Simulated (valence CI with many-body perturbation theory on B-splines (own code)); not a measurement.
E1 line list for Pa⁸⁺

Computed by valence CI with perturbative core correlation (CI+MBPT): five valence electrons over a frozen Dirac-Fock core [Xe] 4f14 5d10, a basis of 7 s, 7 p, 7 d, 7 f, 4 g, 2 h functions for each j, with the one-electron correlation potential Σ1 (screened to all orders), the two-electron term Σ2, the three-electron term Σ3, Breit, model QED; selected single and double excitations, second order for the rest, scaled by the run's own slope (own B-spline code, finite nucleus).

No measured spectrum was set against this ion. As an estimate, levels hold to about 250 cm⁻¹ or 0.2 % of their energy and the worst to 1 %, as in measured heavy ions of charge 2 to 7; those with d or f electrons hold less well. Core correlation moves these levels by up to 23000 cm⁻¹, and in measured spectra 5 to 20 % of such shifts remained as error; rates that hang on mixing are uncertain with them. Among the levels kept, up to 890 cm⁻¹ of a level comes from second order outside the variational space, and about a tenth of that is noise between levels of different J, which matters for small intervals.

Lines 101 to 123 of 123 in falling wavelength, among levels below 291210 cm⁻¹, chosen from the strongest by gf and those to the six lowest levels. Wavelengths and rates use the calculated energies, so an error of 400 cm⁻¹ moves a line at 850.1 Å by 0.34 % and its rate by three times that or more. Electric multipoles are in the length gauge, E1 and E2 with the static RPA response of the core. Weak lines are less certain than strong ones. Lines between different terms over intervals too small for the method are left out, as are lines whose strength nearly cancels.

Levels are named by their leading jj configuration (3d3/2^4 stands for four electrons in 3d with j = 3/2), which in mixed levels can hold well under half, so a name can repeat and another be missing.

| λ vac (Å) | Upper | Lower | A (s⁻¹) | S (a.u.) with core polarisation | S without |
| --- | --- | --- | --- | --- | --- |
| 850.1 | (6s^2 6p1/2^2 6d3/2) J=3/2 | (6s^2 6p1/2 6p3/2^2) J=1/2 | 1.96e+06 | 2.38e-03 | 2.58e-03 |
| 796.1 | (6s^2 6p1/2^2 6d3/2) J=3/2 | (5f5/2 6s^2 6p1/2^2) J=5/2 | 9.08e+08 | 9.05e-01 | 1.11e+00 |
| 775.4 | (6s 6p1/2^2 6p3/2^2) J=5/2 | (5f7/2 6s^2 6p1/2^2) J=7/2 | 5.66e+08 | 7.82e-01 | 9.20e-01 |
| 743.1 | (6s 6p1/2^2 6p3/2^2) J=5/2 | (5f5/2 6s^2 6p1/2^2) J=5/2 | 1.39e+08 | 1.69e-01 | 2.48e-01 |
| 734.3 | (6s^2 6p1/2^2 6d3/2) J=3/2 | (6s^2 6p1/2 6p3/2^2) J=5/2 | 5.33e+08 | 4.17e-01 | 4.59e-01 |
| 711.2 | (6s^2 6p1/2^2 6d3/2) J=3/2 | (6s^2 6p1/2 6p3/2^2) J=3/2 | 1.59e+06 | 1.13e-03 | 2.26e-03 |
| 689.0 | (6s 6p1/2^2 6p3/2^2) J=5/2 | (6s^2 6p1/2 6p3/2^2) J=5/2 | 4.22e+07 | 4.08e-02 | 7.72e-02 |
| 674.6 | (6s^2 6p1/2^2 6d5/2) J=5/2 | (5f7/2 6s^2 6p1/2^2) J=7/2 | 1.08e+09 | 9.78e-01 | 1.10e+00 |
| 668.6 | (6s 6p1/2^2 6p3/2^2) J=5/2 | (6s^2 6p1/2 6p3/2^2) J=3/2 | 2.88e+08 | 2.55e-01 | 4.09e-01 |
| 650.1 | (6s^2 6p1/2^2 6d5/2) J=5/2 | (5f5/2 6s^2 6p1/2^2) J=5/2 | 4.35e+06 | 3.54e-03 | 1.08e-02 |
| 632.3 | (6s 6p1/2^2 6p3/2^2) J=1/2 | (6s^2 6p1/2 6p3/2^2) J=1/2 | 9.29e+08 | 2.32e-01 | 3.65e-01 |
| 628.1 | (6s 6p1/2^2 6p3/2^2) J=3/2 | (6s^2 6p1/2 6p3/2^2) J=1/2 | 3.89e+05 | 1.90e-04 | 4.83e-04 |
| 608.3 | (6s^2 6p1/2^2 6d5/2) J=5/2 | (6s^2 6p1/2 6p3/2^2) J=5/2 | 2.41e+08 | 1.60e-01 | 2.24e-01 |
| 598.1 | (6s 6p1/2^2 6p3/2^2) J=3/2 | (5f5/2 6s^2 6p1/2^2) J=5/2 | 3.08e+08 | 1.30e-01 | 2.17e-01 |
| 592.3 | (6s^2 6p1/2^2 6d5/2) J=5/2 | (6s^2 6p1/2 6p3/2^2) J=3/2 | 2.11e+08 | 1.30e-01 | 2.10e-01 |
| 562.5 | (6s 6p1/2^2 6p3/2^2) J=3/2 | (6s^2 6p1/2 6p3/2^2) J=5/2 | 1.04e+09 | 3.64e-01 | 5.18e-01 |
| 552.0 | (6s 6p1/2^2 6p3/2^2) J=1/2 | (6s^2 6p1/2 6p3/2^2) J=3/2 | 2.61e+06 | 4.33e-04 | 2.56e-04 |
| 548.8 | (6s 6p1/2^2 6p3/2^2) J=3/2 | (6s^2 6p1/2 6p3/2^2) J=3/2 | 5.25e+08 | 1.71e-01 | 2.56e-01 |
| 455.1 | (6s^2 6p1/2^2 6d3/2) J=3/2 | (6s^2 6p1/2^2 6p3/2) J=3/2 | 7.09e+08 | 1.32e-01 | 1.51e-01 |
| 437.3 | (6s 6p1/2^2 6p3/2^2) J=5/2 | (6s^2 6p1/2^2 6p3/2) J=3/2 | 7.41e+08 | 1.84e-01 | 1.84e-01 |
| 403.3 | (6s^2 6p1/2^2 6d5/2) J=5/2 | (6s^2 6p1/2^2 6p3/2) J=3/2 | 1.76e+10 | 3.41e+00 | 4.42e+00 |
| 384.2 | (6s 6p1/2^2 6p3/2^2) J=1/2 | (6s^2 6p1/2^2 6p3/2) J=3/2 | 4.71e+09 | 2.64e-01 | 4.07e-01 |
| 382.7 | (6s 6p1/2^2 6p3/2^2) J=3/2 | (6s^2 6p1/2^2 6p3/2) J=3/2 | 1.35e+10 | 1.50e+00 | 2.15e+00 |

Cost: the run behind this took 15 min on one thread of Intel Xeon at 2.3 GHz. The host was shared with other jobs.
